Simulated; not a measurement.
Consider the cleavage of the B–Si bond: `ClB[SiH]1C[SiH2]1` + `CC(=O)O` → `CC(=O)OBCl` + `C1[SiH2][SiH2]1`.

Isolated molecules relaxed with PBE0-D4/def2-TZVP; ΔE leaves out vibrations. CCSD(T)/CBS adds triple-zeta CCSD(T) − MP2 to the extrapolated MP2 energy (def2 sets, frozen cores). Each species was taken in one conformer, which may not be the lowest.

`ClB[SiH]1C[SiH2]1`:

Z-matrix (Å, degrees):
```
Si
B 1 1.961
Si 1 2.284 2 108.2
C 1 1.906 2 116.9 3 56.2
H 1 1.482 2 122.8 3 -144.1
Cl 2 1.751 1 118.7 3 -51.2
H 2 1.193 1 124.4 3 123.9
H 3 1.479 1 120.4 2 6.9
H 3 1.481 1 121.0 2 -148.3
H 4 1.088 1 115.7 2 155.3
H 4 1.087 1 115.2 2 21.6
```

`CC(=O)O`:

Z-matrix (Å, degrees):
```
C
C 1 1.495
H 1 1.092 2 109.8
H 1 1.092 2 109.8 3 117.7
H 1 1.087 2 109.6 3 -121.2
O 2 1.200 1 126.0 3 121.1
O 2 1.346 1 111.6 3 -58.9
H 7 0.968 2 106.4 1 180.0
```

`CC(=O)OBCl`:

Cartesian coordinates in Å:
```
C 1.285 0.105 1.064
C 0.509 0.307 -0.193
O 0.928 0.699 -1.235
O -0.824 0.007 0.007
B -1.657 -0.306 -1.022
Cl -3.352 -0.464 -0.640
H 1.191 -0.931 1.394
H 0.864 0.731 1.853
H 2.329 0.357 0.898
H -1.273 -0.505 -2.127
```

`C1[SiH2][SiH2]1`:

Cartesian coordinates in Å:
```
C 0.695 0.233 0.663
Si 0.286 -0.933 -0.776
Si -1.045 0.678 0.051
H 0.772 -0.211 1.654
H 1.480 0.967 0.497
H 0.094 -2.360 -0.428
H 1.069 -0.739 -2.019
H -1.188 1.993 -0.617
H -2.163 0.372 0.975
```

| species | CCSD(T)/CBS(def2) energy (Eh) |
| --- | --- |
| `ClB[SiH]1C[SiH2]1` | -1104.37981 |
| `CC(=O)O` | -228.87529 |
| `CC(=O)OBCl` | -713.52185 |
| `C1[SiH2][SiH2]1` | -619.77066 |

Problem. Work out ΔE.

Solution. ΔE = (-713.52185) + (-619.77066) − (-1104.37981) − (-228.87529) = -0.03741 Eh = -98.2 kJ/mol.

Largest T1 diagnostic among the species: 0.015.

The D4 term adds +6.0 kJ/mol with B3LYP and +3.3 kJ/mol with PBE0; it sums over pairs of atoms, weighted by their polarisabilities, and B3LYP, whose exchange is more repulsive, gets the larger term. From PBE to PBE0 (25 % exact exchange), in def2-TZVPP and without D4, ΔE moves by −8.5 kJ/mol. In def2-TZVPP, CCSD(T) changes the Hartree–Fock value by +30.6 kJ/mol (the triples alone add +5.4 kJ/mol) and MP2 changes it by +30.9 kJ/mol.

B3LYP here is the variant with VWN-RPA as its local correlation; programs differ in this.

Wall-clock times of runs on species here (8 to 11 atoms): PBE0-D4/def2-TZVPP single point (4 runs), 1.1 to 4.8 s each; PBE0-D4/def2-TZVP relaxation (4 runs), 18 to 63 s each; CCSD(T)/def2-TZVPP single point (4 runs), 15 s to 3.2 min each; PBE0-D4/def2-TZVP vibrational analysis (3 runs), 43 s to 2.2 min each. They ran on 2 to 4 threads of various AMD EPYC, Arm Neoverse and Intel Xeon processors (where recorded). Some hosts were shared, so the times are rough. The program was a development build.
